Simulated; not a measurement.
**Nudged elastic band run: C2H6S2Si**

Input file:

```yaml
crystal:
  periodic: [false, false, false]
  atoms:
    - { symbol: C, position_ang: [-0.926706, 0.948841, -0.980377] }
    - { symbol: Si, position_ang: [0.587233, -0.019736, -0.430962] }
    - { symbol: C, position_ang: [0.209051, -1.234183, 0.985607] }
    - { symbol: S, position_ang: [0.663079, -0.02929, 2.3185] }
    - { symbol: S, position_ang: [1.906519, 1.090027, 0.914022] }
    - { symbol: H, position_ang: [-0.635479, 1.795277, -1.634458] }
    - { symbol: H, position_ang: [-1.456051, 1.355719, -0.09585] }
    - { symbol: H, position_ang: [-1.623574, 0.296663, -1.547724] }
    - { symbol: H, position_ang: [1.32069, -0.586101, -1.618949] }
    - { symbol: H, position_ang: [0.86956, -2.125483, 1.016827] }
    - { symbol: H, position_ang: [-0.848922, -1.548735, 1.093964] }
basis:
  gaussian: { orbitals: def2-SVP }
hamiltonian:
  xc: pbe
neb:
  order_check: false
  images: 7
  f_tol: 0.05
  max_iterations: 60
  final_atoms:
    - { symbol: C, position_ang: [-1.00862225, 1.1245805, -1.06193862] }
    - { symbol: Si, position_ang: [0.61193246, 0.36849347, -0.4286951] }
    - { symbol: C, position_ang: [0.13504565, -1.10313179, 0.70861686] }
    - { symbol: S, position_ang: [1.08553657, -1.06750095, 2.08643464] }
    - { symbol: S, position_ang: [1.9847023, 1.47259116, 0.61649012] }
    - { symbol: H, position_ang: [-0.76268682, 1.89868665, -1.81653018] }
    - { symbol: H, position_ang: [-1.55390308, 1.61610696, -0.2324915] }
    - { symbol: H, position_ang: [-1.6608018, 0.3612192, -1.53246996] }
    - { symbol: H, position_ang: [1.19232784, -0.51597396, -1.5275602] }
    - { symbol: H, position_ang: [0.59156978, -2.25143157, 2.64538754] }
    - { symbol: H, position_ang: [-0.54970066, -1.96064068, 0.56335641] }
  initial_path:
    images:
      - { positions_ang: [[-0.926706, 0.948841, -0.980377], [0.587233, -0.019736, -0.430962], [0.209051, -1.234183, 0.985607], [0.663079, -0.02929, 2.3185], [1.906519, 1.090027, 0.914022], [-0.635479, 1.795277, -1.634458], [-1.456051, 1.355719, -0.09585], [-1.623574, 0.296663, -1.547724], [1.32069, -0.586101, -1.618949], [0.86956, -2.125483, 1.016827], [-0.848922, -1.548735, 1.093964]] }
      - { positions_ang: [[-0.91521834, 0.94988354, -0.96380322], [0.57885482, -0.0203702, -0.48044011], [0.23930833, -1.26431556, 0.90590956], [0.6322037, -0.04041213, 2.24235604], [1.90304634, 1.01438279, 0.88024334], [-0.64950694, 1.82418618, -1.60030468], [-1.43833587, 1.3503217, -0.06975777], [-1.62906171, 0.33747131, -1.53423218], [1.30278522, -0.55308325, -1.67039516], [0.82855528, -2.02143657, 1.32372966], [-0.78723082, -1.63362881, 0.98729453]] }
      - { positions_ang: [[-0.90373069, 0.95092607, -0.94722944], [0.57047664, -0.02100439, -0.52991823], [0.26956566, -1.29444813, 0.82621212], [0.60132839, -0.05153426, 2.16621209], [1.89957367, 0.93873859, 0.84646468], [-0.66353487, 1.85309535, -1.56615136], [-1.42062074, 1.3449244, -0.04366555], [-1.63454942, 0.37827963, -1.52074037], [1.28488045, -0.52006551, -1.72184131], [0.78755055, -1.91739013, 1.63063232], [-0.72553965, -1.71852261, 0.88062506]] }
      - { positions_ang: [[-0.89224303, 0.95196861, -0.93065566], [0.56209846, -0.02163859, -0.57939634], [0.29982299, -1.32458069, 0.74651467], [0.57045309, -0.06265639, 2.09006813], [1.89610101, 0.86309438, 0.81268601], [-0.67756281, 1.88200453, -1.53199803], [-1.40290562, 1.33952709, -0.01757332], [-1.64003713, 0.41908794, -1.50724855], [1.26697567, -0.48704776, -1.77328747], [0.74654583, -1.8133437, 1.93753498], [-0.66384847, -1.80341642, 0.77395559]] }
      - { positions_ang: [[-0.88075537, 0.95301114, -0.91408188], [0.55372028, -0.02227279, -0.62887446], [0.33008031, -1.35471326, 0.66681723], [0.53957779, -0.07377852, 2.01392417], [1.89262834, 0.78745017, 0.77890735], [-0.69159074, 1.9109137, -1.49784471], [-1.38519049, 1.33412979, 0.00851891], [-1.64552483, 0.45989626, -1.49375673], [1.2490709, -0.45403001, -1.82473363], [0.7055411, -1.70929727, 2.24443763], [-0.60215729, -1.88831022, 0.66728611]] }
      - { positions_ang: [[-0.91272209, 0.99590348, -0.95104607], [0.56827332, 0.07541878, -0.57882962], [0.28132165, -1.29181789, 0.67726714], [0.67606748, -0.32220913, 2.03205179], [1.91564683, 0.95873542, 0.73830304], [-0.70936476, 1.90785694, -1.57751608], [-1.42736864, 1.40462408, -0.0517337], [-1.64934408, 0.43522699, -1.50343504], [1.23488514, -0.469516, -1.75044027], [0.67704827, -1.84483084, 2.34467511], [-0.58904313, -1.90639284, 0.64130369]] }
      - { positions_ang: [[-0.94468881, 1.03879582, -0.98801025], [0.58282637, 0.17311034, -0.52878478], [0.23256298, -1.22892252, 0.68771705], [0.81255718, -0.57063973, 2.05017941], [1.93866532, 1.13002067, 0.69769874], [-0.72713878, 1.90480017, -1.65718745], [-1.46954679, 1.47511838, -0.1119863], [-1.65316332, 0.41055773, -1.51311335], [1.22069937, -0.48500198, -1.67614691], [0.64855544, -1.98036442, 2.44491259], [-0.57592897, -1.92447545, 0.61532126]] }
      - { positions_ang: [[-0.97665553, 1.08168816, -1.02497444], [0.59737941, 0.27080191, -0.47873994], [0.18380432, -1.16602716, 0.69816696], [0.94904687, -0.81907034, 2.06830702], [1.96168381, 1.30130591, 0.65709443], [-0.7449128, 1.90174341, -1.73685881], [-1.51172493, 1.54561267, -0.1722389], [-1.65698256, 0.38588846, -1.52279166], [1.20651361, -0.50048797, -1.60185356], [0.62006261, -2.115898, 2.54515006], [-0.56281482, -1.94255806, 0.58933883]] }
      - { positions_ang: [[-1.00862225, 1.1245805, -1.06193862], [0.61193246, 0.36849347, -0.4286951], [0.13504565, -1.10313179, 0.70861686], [1.08553657, -1.06750095, 2.08643464], [1.9847023, 1.47259116, 0.61649012], [-0.76268682, 1.89868665, -1.81653018], [-1.55390308, 1.61610696, -0.2324915], [-1.6608018, 0.3612192, -1.53246996], [1.19232784, -0.51597396, -1.5275602], [0.59156978, -2.25143157, 2.64538754], [-0.54970066, -1.96064068, 0.56335641]] }
```

Command:

```bash
$ dft run input.yaml --threads 2 --pin off --max-ram 3072MiB --backend cpu --events-out ev --progress --plain --runs-dir out
```

Output, in part (warnings, iteration lines):

```
NEB end point (image 0): max|allowed force component| = 1.141e-2 eV/Å (the criterion of neb.relax_end_points is 1.000e-2)
NEB end point (image 8): max|allowed force component| = 1.143e-2 eV/Å (the criterion of neb.relax_end_points is 1.000e-2)
NEB iter   1: max|band force component| = 3.506e0 eV/Å  barrier→ = 4.8275 eV  barrier← = 3.1380 eV  Δτ_max = 0.1982 Å  (483 SCF iters)
NEB iter   2: max|band force component| = 1.726e0 eV/Å  barrier→ = 4.1622 eV  barrier← = 2.4727 eV  Δτ_max = 0.1989 Å  (294 SCF iters)
NEB iter   3: max|band force component| = 1.382e0 eV/Å  barrier→ = 3.8471 eV  barrier← = 2.1575 eV  Δτ_max = 0.2000 Å  (282 SCF iters)
NEB iter   4: max|band force component| = 1.437e0 eV/Å  barrier→ = 3.6337 eV  barrier← = 1.9442 eV  Δτ_max = 0.0983 Å  (278 SCF iters)
NEB iter   5: max|band force component| = 5.969e-1 eV/Å  barrier→ = 3.4779 eV  barrier← = 1.7883 eV  Δτ_max = 0.0993 Å  (276 SCF iters)
NEB iter   6: max|band force component| = 6.835e-1 eV/Å  barrier→ = 3.3384 eV  barrier← = 1.6488 eV  Δτ_max = 0.0499 Å  (259 SCF iters)
NEB iter   7: max|band force component| = 1.370e0 eV/Å  barrier→ = 3.2663 eV  barrier← = 1.5767 eV  CI = image 4  Δτ_max = 0.0501 Å  (225 SCF iters)
NEB iter   8: max|band force component| = 1.385e0 eV/Å  barrier→ = 3.2810 eV  barrier← = 1.5915 eV  CI = image 4  Δτ_max = 0.0996 Å  (224 SCF iters)
NEB iter   9: max|band force component| = 1.036e0 eV/Å  barrier→ = 3.3817 eV  barrier← = 1.6921 eV  CI = image 4  Δτ_max = 0.1986 Å  (225 SCF iters)
NEB iter  10: max|band force component| = 1.224e0 eV/Å  barrier→ = 3.4645 eV  barrier← = 1.7749 eV  CI = image 4  Δτ_max = 0.0986 Å  (229 SCF iters)
NEB iter  11: max|band force component| = 8.168e-1 eV/Å  barrier→ = 3.4506 eV  barrier← = 1.7611 eV  CI = image 4  Δτ_max = 0.0981 Å  (219 SCF iters)
NEB iter  12: max|band force component| = 3.750e-1 eV/Å  barrier→ = 3.4332 eV  barrier← = 1.7436 eV  CI = image 4  Δτ_max = 0.1974 Å  (216 SCF iters)
NEB iter  13: max|band force component| = 8.312e-1 eV/Å  barrier→ = 3.4217 eV  barrier← = 1.7322 eV  CI = image 4  Δτ_max = 0.0993 Å  (217 SCF iters)
NEB iter  14: max|band force component| = 4.122e-1 eV/Å  barrier→ = 3.4073 eV  barrier← = 1.7178 eV  CI = image 4  Δτ_max = 0.0999 Å  (216 SCF iters)
NEB iter  15: max|band force component| = 1.779e-1 eV/Å  barrier→ = 3.3950 eV  barrier← = 1.7055 eV  CI = image 4  Δτ_max = 0.2000 Å  (219 SCF iters)
NEB iter  16: max|band force component| = 8.291e-1 eV/Å  barrier→ = 3.3675 eV  barrier← = 1.6779 eV  CI = image 4  Δτ_max = 0.1003 Å  (216 SCF iters)
NEB iter  17: max|band force component| = 1.936e-1 eV/Å  barrier→ = 3.3489 eV  barrier← = 1.6594 eV  CI = image 4  Δτ_max = 0.2000 Å  (213 SCF iters)
NEB iter  18: max|band force component| = 5.636e-1 eV/Å  barrier→ = 3.3264 eV  barrier← = 1.6369 eV  CI = image 4  Δτ_max = 0.1001 Å  (223 SCF iters)
NEB iter  19: max|band force component| = 7.309e-1 eV/Å  barrier→ = 3.3172 eV  barrier← = 1.6276 eV  CI = image 4  Δτ_max = 0.0500 Å  (218 SCF iters)
NEB iter  20: max|band force component| = 3.135e-1 eV/Å  barrier→ = 3.3132 eV  barrier← = 1.6236 eV  CI = image 4  Δτ_max = 0.1000 Å  (216 SCF iters)
NEB iter  21: max|band force component| = 2.916e-1 eV/Å  barrier→ = 3.3104 eV  barrier← = 1.6209 eV  CI = image 4  Δτ_max = 0.1007 Å  (218 SCF iters)
NEB iter  22: max|band force component| = 3.083e-1 eV/Å  barrier→ = 3.3093 eV  barrier← = 1.6198 eV  CI = image 4  Δτ_max = 0.1010 Å  (224 SCF iters)
NEB iter  23: max|band force component| = 1.852e-1 eV/Å  barrier→ = 3.3090 eV  barrier← = 1.6195 eV  CI = image 4  Δτ_max = 0.2000 Å  (219 SCF iters)
NEB iter  24: max|band force component| = 4.799e-1 eV/Å  barrier→ = 3.3089 eV  barrier← = 1.6194 eV  CI = image 4  Δτ_max = 0.0996 Å  (241 SCF iters)
NEB iter  25: max|band force component| = 1.160e0 eV/Å  barrier→ = 3.3089 eV  barrier← = 1.6194 eV  CI = image 4  Δτ_max = 0.0503 Å  (236 SCF iters)
NEB iter  26: max|band force component| = 1.048e0 eV/Å  barrier→ = 3.3089 eV  barrier← = 1.6193 eV  CI = image 4  Δτ_max = 0.1004 Å  (218 SCF iters)
NEB iter  27: max|band force component| = 1.018e0 eV/Å  barrier→ = 3.3089 eV  barrier← = 1.6193 eV  CI = image 4  Δτ_max = 0.0500 Å  (216 SCF iters)
NEB iter  28: max|band force component| = 6.237e-1 eV/Å  barrier→ = 3.3089 eV  barrier← = 1.6193 eV  CI = image 4  Δτ_max = 0.0978 Å  (210 SCF iters)
NEB iter  29: max|band force component| = 4.397e-1 eV/Å  barrier→ = 3.3089 eV  barrier← = 1.6193 eV  CI = image 4  Δτ_max = 0.1010 Å  (212 SCF iters)
NEB iter  30: max|band force component| = 3.604e-1 eV/Å  barrier→ = 3.3089 eV  barrier← = 1.6193 eV  CI = image 4  Δτ_max = 0.1005 Å  (205 SCF iters)
NEB iter  31: max|band force component| = 4.124e-1 eV/Å  barrier→ = 3.3089 eV  barrier← = 1.6193 eV  CI = image 4  Δτ_max = 0.1003 Å  (203 SCF iters)
NEB iter  32: max|band force component| = 3.774e-1 eV/Å  barrier→ = 3.3089 eV  barrier← = 1.6193 eV  CI = image 4  Δτ_max = 0.2000 Å  (212 SCF iters)
NEB iter  33: max|band force component| = 5.532e-1 eV/Å  barrier→ = 3.3089 eV  barrier← = 1.6193 eV  CI = image 4  Δτ_max = 0.0997 Å  (228 SCF iters)
NEB iter  34: max|band force component| = 7.712e-1 eV/Å  barrier→ = 3.3089 eV  barrier← = 1.6193 eV  CI = image 4  Δτ_max = 0.1009 Å  (225 SCF iters)
NEB iter  35: max|band force component| = 7.567e-1 eV/Å  barrier→ = 3.3089 eV  barrier← = 1.6193 eV  CI = image 4  Δτ_max = 0.0499 Å  (219 SCF iters)
NEB iter  36: max|band force component| = 5.424e-1 eV/Å  barrier→ = 3.3089 eV  barrier← = 1.6193 eV  CI = image 4  Δτ_max = 0.0500 Å  (196 SCF iters)
NEB iter  37: max|band force component| = 3.299e-1 eV/Å  barrier→ = 3.3089 eV  barrier← = 1.6193 eV  CI = image 4  Δτ_max = 0.1004 Å  (182 SCF iters)
NEB iter  38: max|band force component| = 1.314e0 eV/Å  barrier→ = 3.3089 eV  barrier← = 1.6193 eV  CI = image 4  Δτ_max = 0.0500 Å  (185 SCF iters)
NEB iter  39: max|band force component| = 3.600e-1 eV/Å  barrier→ = 3.3089 eV  barrier← = 1.6193 eV  CI = image 4  Δτ_max = 0.0998 Å  (171 SCF iters)
NEB iter  40: max|band force component| = 2.480e-1 eV/Å  barrier→ = 3.3089 eV  barrier← = 1.6193 eV  CI = image 4  Δτ_max = 0.1000 Å  (177 SCF iters)
NEB iter  41: max|band force component| = 2.049e-1 eV/Å  barrier→ = 3.3089 eV  barrier← = 1.6193 eV  CI = image 4  Δτ_max = 0.1005 Å  (163 SCF iters)
NEB iter  42: max|band force component| = 2.818e-1 eV/Å  barrier→ = 3.3089 eV  barrier← = 1.6193 eV  CI = image 4  Δτ_max = 0.0503 Å  (163 SCF iters)
NEB iter  43: max|band force component| = 4.875e-1 eV/Å  barrier→ = 3.3089 eV  barrier← = 1.6193 eV  CI = image 4  Δτ_max = 0.0501 Å  (157 SCF iters)
NEB iter  44: max|band force component| = 8.183e-1 eV/Å  barrier→ = 3.3089 eV  barrier← = 1.6193 eV  CI = image 4  Δτ_max = 0.0501 Å  (160 SCF iters)
NEB iter  45: max|band force component| = 1.182e0 eV/Å  barrier→ = 3.3089 eV  barrier← = 1.6193 eV  CI = image 4  Δτ_max = 0.0995 Å  (161 SCF iters)
NEB iter  46: max|band force component| = 1.568e0 eV/Å  barrier→ = 3.3089 eV  barrier← = 1.6193 eV  CI = image 4  Δτ_max = 0.1997 Å  (162 SCF iters)
NEB iter  47: max|band force component| = 1.998e0 eV/Å  barrier→ = 3.3089 eV  barrier← = 1.6193 eV  CI = image 4  Δτ_max = 0.2000 Å  (178 SCF iters)
NEB iter  48: max|band force component| = 1.534e0 eV/Å  barrier→ = 3.3089 eV  barrier← = 1.6193 eV  CI = image 4  Δτ_max = 0.1003 Å  (181 SCF iters)
NEB iter  49: max|band force component| = 7.742e-1 eV/Å  barrier→ = 3.3089 eV  barrier← = 1.6193 eV  CI = image 4  Δτ_max = 0.2000 Å  (177 SCF iters)
NEB iter  50: max|band force component| = 8.115e-1 eV/Å  barrier→ = 3.3089 eV  barrier← = 1.6193 eV  CI = image 4  Δτ_max = 0.1009 Å  (173 SCF iters)
NEB iter  51: max|band force component| = 6.181e-1 eV/Å  barrier→ = 3.3089 eV  barrier← = 1.6193 eV  CI = image 4  Δτ_max = 0.0996 Å  (156 SCF iters)
NEB iter  52: max|band force component| = 4.732e-1 eV/Å  barrier→ = 3.3089 eV  barrier← = 1.6193 eV  CI = image 4  Δτ_max = 0.0992 Å  (154 SCF iters)
NEB iter  53: max|band force component| = 3.062e-1 eV/Å  barrier→ = 3.3089 eV  barrier← = 1.6193 eV  CI = image 4  Δτ_max = 0.2000 Å  (156 SCF iters)
NEB iter  54: max|band force component| = 7.710e-1 eV/Å  barrier→ = 3.3089 eV  barrier← = 1.6193 eV  CI = image 4  Δτ_max = 0.1003 Å  (156 SCF iters)
NEB iter  55: max|band force component| = 8.571e-1 eV/Å  barrier→ = 3.3089 eV  barrier← = 1.6193 eV  CI = image 4  Δτ_max = 0.1000 Å  (161 SCF iters)
NEB iter  56: max|band force component| = 1.207e0 eV/Å  barrier→ = 3.3089 eV  barrier← = 1.6193 eV  CI = image 4  Δτ_max = 0.2000 Å  (160 SCF iters)
NEB iter  57: max|band force component| = 1.196e0 eV/Å  barrier→ = 3.3089 eV  barrier← = 1.6193 eV  CI = image 4  Δτ_max = 0.1991 Å  (165 SCF iters)
NEB iter  58: max|band force component| = 2.836e0 eV/Å  barrier→ = 3.3089 eV  barrier← = 1.6193 eV  CI = image 4  Δτ_max = 0.1008 Å  (161 SCF iters)
NEB iter  59: max|band force component| = 1.149e0 eV/Å  barrier→ = 3.3089 eV  barrier← = 1.6193 eV  CI = image 4  Δτ_max = 0.1993 Å  (153 SCF iters)
NEB iter  60: max|band force component| = 1.038e0 eV/Å  barrier→ = 3.3089 eV  barrier← = 1.6193 eV  CI = image 4  Δτ_max = 0.1977 Å  (169 SCF iters)
Error: NEB band did not converge after 60 iterations: max|band force component| = 1.04e0 eV/Å (threshold 5.0e-2); raise `neb.max_iterations` in a new run, which can start from the last band evaluated (`neb.initial_path`, with `crystal.atoms` and `neb.final_atoms` set to its first and last images), …
```

It did not converge within its limit. The band didn't meet its force threshold, so its energies are provisional: the largest band force was still 1.04 eV/Å, and over the last iterations the top stayed at 3.31 eV. Neighbouring images lie up to 4.3 Å apart, so the band is torn or far too coarse. Inner images lie below an end point, which means an intermediate or an end that isn't the lowest structure nearby. The orbitals stay closed-shell, which can raise the energy where a bond breaks towards radicals; this wasn't checked here.

Final band (atoms are numbered from 1 in the order of the input):

| image | path coordinate (Å) | energy (kcal/mol) | C3–H10 (Å) | S4–S5 (Å) | S4–H10 (Å) |
| --- | --- | --- | --- | --- | --- |
| 0 | 0.00 | 0.0 | 1.11 | 2.18 | 2.48 |
| 1 | 1.16 | 0.4 | 1.11 | 2.19 | 2.46 |
| 2 | 2.31 | 1.5 | 1.11 | 2.18 | 2.51 |
| 3 | 3.47 | 0.8 | 1.11 | 2.18 | 2.40 |
| 4 | 4.62 | 76.3 | 1.71 | 2.26 | 1.44 |
| 5 | 8.70 | 13.2 | 2.37 | 3.23 | 1.36 |
| 6 | 12.83 | 14.7 | 2.47 | 3.50 | 2.31 |
| 7 | 17.10 | 0.4 | 2.37 | 3.73 | 1.36 |
| 8 | 21.36 | 39.0 | 2.30 | 3.07 | 1.40 |

Run time: 17 min on 2 threads of Arm Neoverse V1, on a shared host, peak memory 0.23 GiB.
